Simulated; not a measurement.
Born–Oppenheimer molecular dynamics of FH$_{2}$NSn (5 atoms, charge 0, multiplicity 1). It starts from a relaxed structure.

These are results of an electronic-structure code, RKS PBE-D4/def2-SVP, not measurements.

```json
{
 "ensemble": "NVE (velocity Verlet)",
 "time step": "1 fs",
 "steps asked": "250",
 "starting velocities drawn for": "200 K",
 "masses": "H 2.014 u",
 "seed": "945983"
}
```

Frames 1 fs apart, positions in Å.

Velocities at 10.0 fs (Å/ps):

```
N 1.62 -1.11 -1.28
Sn -0.07 0.03 0.58
F -0.52 1.94 -2.71
H 6.86 -3.64 -4.16
H -9.06 -8.94 4.35
```

```xyz
5
Properties=species:S:1:pos:R:3 time_fs=10.0 energy_less_start_eV=0.034 T=114
N -0.289 0.494 -0.407
Sn 0.347 -0.058 1.466
F 0.973 -1.779 0.725
H -0.709 1.405 -0.729
H -0.313 -0.211 -1.153
5
Properties=species:S:1:pos:R:3 time_fs=11.0 energy_less_start_eV=0.030 T=124
N -0.287 0.493 -0.408
Sn 0.347 -0.058 1.466
F 0.973 -1.777 0.723
H -0.701 1.399 -0.732
H -0.322 -0.220 -1.148
5
Properties=species:S:1:pos:R:3 time_fs=12.0 energy_less_start_eV=0.025 T=135
N -0.286 0.493 -0.410
Sn 0.347 -0.058 1.467
F 0.972 -1.775 0.720
H -0.692 1.389 -0.734
H -0.330 -0.229 -1.144
5
Properties=species:S:1:pos:R:3 time_fs=13.0 energy_less_start_eV=0.026 T=134
N -0.285 0.493 -0.411
Sn 0.347 -0.058 1.468
F 0.972 -1.774 0.717
H -0.681 1.377 -0.735
H -0.338 -0.236 -1.139
5
Properties=species:S:1:pos:R:3 time_fs=14.0 energy_less_start_eV=0.034 T=113
N -0.284 0.493 -0.413
Sn 0.347 -0.058 1.468
F 0.971 -1.772 0.715
H -0.672 1.366 -0.736
H -0.345 -0.243 -1.134
5
Properties=species:S:1:pos:R:3 time_fs=15.0 energy_less_start_eV=0.045 T=85
N -0.283 0.492 -0.414
Sn 0.347 -0.057 1.469
F 0.971 -1.771 0.712
H -0.664 1.357 -0.737
H -0.351 -0.248 -1.129
5
Properties=species:S:1:pos:R:3 time_fs=16.0 energy_less_start_eV=0.051 T=71
N -0.282 0.490 -0.415
Sn 0.347 -0.057 1.469
F 0.970 -1.770 0.709
H -0.659 1.353 -0.740
H -0.356 -0.253 -1.123
5
Properties=species:S:1:pos:R:3 time_fs=17.0 energy_less_start_eV=0.048 T=78
N -0.280 0.488 -0.416
Sn 0.347 -0.057 1.470
F 0.970 -1.769 0.706
H -0.656 1.355 -0.745
H -0.361 -0.257 -1.117
5
Properties=species:S:1:pos:R:3 time_fs=18.0 energy_less_start_eV=0.042 T=92
N -0.279 0.485 -0.417
Sn 0.347 -0.057 1.470
F 0.970 -1.768 0.704
H -0.656 1.361 -0.751
H -0.365 -0.261 -1.111
5
Properties=species:S:1:pos:R:3 time_fs=19.0 energy_less_start_eV=0.041 T=95
N -0.277 0.481 -0.417
Sn 0.347 -0.057 1.470
F 0.969 -1.768 0.701
H -0.657 1.369 -0.758
H -0.368 -0.265 -1.106
5
Properties=species:S:1:pos:R:3 time_fs=20.0 energy_less_start_eV=0.047 T=80
N -0.275 0.478 -0.416
Sn 0.346 -0.056 1.471
F 0.969 -1.767 0.698
H -0.658 1.377 -0.765
H -0.371 -0.270 -1.103
5
Properties=species:S:1:pos:R:3 time_fs=21.0 energy_less_start_eV=0.056 T=57
N -0.273 0.475 -0.416
Sn 0.346 -0.056 1.471
F 0.969 -1.767 0.696
H -0.659 1.383 -0.771
H -0.373 -0.275 -1.101
```

Of the whole run (250 fs, mean temperature of the second half 96 K): The conserved energy stayed within 0.23 meV per atom of its start (net change 0.05 meV per atom), so the integration is sound. The temperature averaged 0.48 of the 200 K drawn at the start: a run that starts near a minimum puts about half its kinetic energy into the potential. A run of 0.25 ps of so small a system gives no equilibrium averages.

The run took 2.9 min on 1 thread of Intel(R) Xeon(R) Platinum 8375C CPU @ 2.90GHz (Ice Lake), on a shared host, peak memory 0.23 GiB.
